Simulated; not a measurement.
An input meant for C₁₂H₄N₄⁺, that is TCNQ with one electron fewer (charge 1, doublet; scaled by 1.25; with a point charge).

```yaml
crystal:
  periodic: [false, false, false]
  atoms:
    - {symbol: N, position_ang: [5.349283, -2.210957, -1.268084]}
    - {symbol: C, position_ang: [4.537993, -1.133702, -0.682911]}
    - {symbol: C, position_ang: [3.539256, 0.164409, 0.022610]}
    - {symbol: C, position_ang: [4.404268, 1.549189, 0.739868]}
    - {symbol: N, position_ang: [5.104627, 2.696826, 1.334446]}
    - {symbol: C, position_ang: [1.780436, 0.082429, 0.011873]}
    - {symbol: C, position_ang: [0.923261, -1.328764, -0.719612]}
    - {symbol: C, position_ang: [-0.786865, -1.408190, -0.730606]}
    - {symbol: C, position_ang: [-1.780462, -0.083010, -0.010922]}
    - {symbol: C, position_ang: [-3.539308, -0.164296, -0.022868]}
    - {symbol: C, position_ang: [-4.537902, 1.134325, 0.681921]}
    - {symbol: N, position_ang: [-5.348916, 2.212184, 1.266366]}
    - {symbol: C, position_ang: [-4.404370, -1.548522, -0.741127]}
    - {symbol: N, position_ang: [-5.104761, -2.695530, -1.336884]}
    - {symbol: C, position_ang: [-0.923282, 1.327959, 0.720982]}
    - {symbol: C, position_ang: [0.786840, 1.407389, 0.731971]}
    - {symbol: H, position_ang: [1.670267, -2.343732, -1.270734]}
    - {symbol: H, position_ang: [-1.429443, -2.487747, -1.290560]}
    - {symbol: H, position_ang: [-1.670298, 2.342848, 1.272236]}
    - {symbol: H, position_ang: [1.429401, 2.486892, 1.292048]}
basis:
  gaussian: {orbitals: def2-mTZVPP, point_charges: [{charge: 0.50, position_ang: [10.161, -0.467, -0.444]}]}
total_charge: 1
magnetization: {spin_polarized: true, initial_magnetization: 1}
hamiltonian: {xc: {name: HF}}
correlation: {active_space: {window: {electrons: 2, orbitals: 1}}}
scf: {omitted_lower_state_checks: [starts]}
output: {forces: true}
```

```sh
$ dft run in.yaml --threads 4 --pin off --events-out ev --progress --plain --max-ram 6963MiB
```

**Question.** Predict how the program answers.

**Answer.** The program refused the input.
```
Error: invalid value for `correlation.active_space`: it starts from restricted Hartree–Fock orbitals; set hamiltonian.xc: hf without magnetization.spin_polarized
```

Timing: the run behind this (20 atoms in its input) lasted 0.05 s of wall time on 4 threads of Arm Neoverse V2. The host was shared, so the time is rough. The program was a development build.
